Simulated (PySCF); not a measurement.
## Computed structure and properties of [Gd(HCOO)2]+

System: [Gd(HCOO)2]+ (singlet in the valence; each metal's 4f electrons, 7 of them, lie in its core potential, out of spins and levels); start: template (D2d). Method: PySCF 2.14.0, RKS B3LYP, Gd lcecp-1-SVP with ECP53, O def2-SVP, C def2-SVP, H def2-SVP; non-relativistic Hamiltonian with scalar-relativistic core potentials where named; density fitting; no spin-orbit coupling.

Input of the relaxation:

```python
mol = gto.M(atom='''
Gd     0.00000    -0.00000     0.00000
O      0.77780     0.77780     2.21430
O     -0.77780    -0.77780     2.21430
C     -0.00000     0.00000     2.83430
H     -0.00000     0.00000     3.93430
O      0.77780    -0.77780    -2.21430
O     -0.77780     0.77780    -2.21430
C      0.00000    -0.00000    -2.83430
H      0.00000    -0.00000    -3.93430''',
    basis={'Gd': 'lcecp-1-SVP', 'O': 'def2-SVP', 'C': 'def2-SVP', 'H': 'def2-SVP'},
    ecp={'Gd': 'lcecp-1-SVP'},
    charge=1, spin=0)
mf = dft.RKS(mol, xc='B3LYP')
mf.grids.atom_grid = (50, 194)  # f atoms: unpruned, at least (60, 302)
mf = mf.density_fit()  # fitting sets: Gd AutoAux, O def2-universal-JKFIT, C def2-universal-JKFIT, H def2-universal-JKFIT
mf.conv_tol = 1e-08; mf.max_cycle = 55
mf.kernel(dm0)  # dm0: converged density of the start geometry
# quasi-Newton relaxation in Cartesian coordinates to a largest gradient under 0.00045 Eh/bohr, steps kept in the point group
```

Run from Python with OMP_NUM_THREADS=2; the lines above give its settings. Where DIIS fails, smearing, a level shift and second-order steps follow.
It took 48 s on 2 threads of Arm Neoverse V1, with other jobs on the host, from the converged density of the start.

Course of the relaxation:

| step | energy above end (eV) | largest force component within the symmetry (eV/Å) |
| --- | --- | --- |
| 0 | 0.7116 | 1.601 |
| 1 | 0.3801 | 0.711 |
| 2 | 0.0517 | 0.549 |
| 3 | 0.0050 | 0.282 |
| 4 | 0.0000 | 0.028 |
| 5 | 0.0000 | 0.003 |

Relaxed geometry (D2d):

```xyz
9

Gd    0.0000    0.0000    0.0000
O     0.7796    0.7796    1.9882
O    -0.7796   -0.7796    1.9882
C     0.0000    0.0000    2.6314
H     0.0000    0.0000    3.7379
O     0.7796   -0.7796   -1.9882
O    -0.7796    0.7796   -1.9882
C     0.0000    0.0000   -2.6314
H     0.0000    0.0000   -3.7379
```

| contact | Å |
| --- | --- |
| Gd1–O2 (HCOO) | 2.273 |
| Gd1–O6 (HCOO) | 2.273 |

On the finer grid (75, 302):

| Quantity | Value |
| --- | --- |
| HOMO | -13.60 eV |
| LUMO | -7.41 eV |
| Dipole about the centre of mass | 0.00 D |
| Set of Mulliken populations of Gd1 outside the core potential | s 2.25, p 6.24, d 0.98, f 0.07 |
| D3(BJ) dispersion energy (not in the energies) | -0.346 eV |

| atom | Mulliken (e) | Löwdin (e) | spin (e) |
| --- | --- | --- | --- |
| Gd1 | 1.46 | 1.16 | 0.00 |
| O2 | -0.39 | -0.19 | 0.00 |
| O3 | -0.39 | -0.19 | 0.00 |
| C4 | 0.43 | 0.23 | 0.00 |
| H5 | 0.11 | 0.06 | 0.00 |
| O6 | -0.39 | -0.19 | 0.00 |
| O7 | -0.39 | -0.19 | 0.00 |
| C8 | 0.43 | 0.23 | 0.00 |
| H9 | 0.11 | 0.06 | 0.00 |

The 4f levels lie in the core potential and are missing. Their spin isn't counted.

On the grid (50, 194), as all that follows. Harmonic modes: 2 unstable but soft, so probably a saddle point, though modes this soft are near the noise (counted below −25 cm⁻¹); lowest -28 cm⁻¹ (negative: unstable), highest 3114 cm⁻¹, zero-point energy 1.271 eV.

Taking off one HCOO (charge -1, singlet; the rest: singlet) in vacuum, both parts rigid, costs 15.22 eV; the small basis without counterpoise inflates it. Most of it is the attraction of opposite charges; other ways to part are cheaper, and one spin state was tried for the rest.

Rigid scan of HCOO along the line from its metal:

distance to the donors' midpoint (Å), energy (eV) and a bar:
```
     1.69      1.086 #######
     1.79      0.428 ###
     1.89      0.095 #
     1.99      0.000 
     2.09      0.076 
     2.19      0.272 ##
     2.39      0.884 #####
     2.69      2.024 ############
     3.09      3.496 #####################
     3.59      4.919 ##############################
```

One start shape was tried, so this needn't be the lowest isomer.

An lcecp potential fixes the number of 4f electrons, so in runs with it no electron can move into or out of that shell.
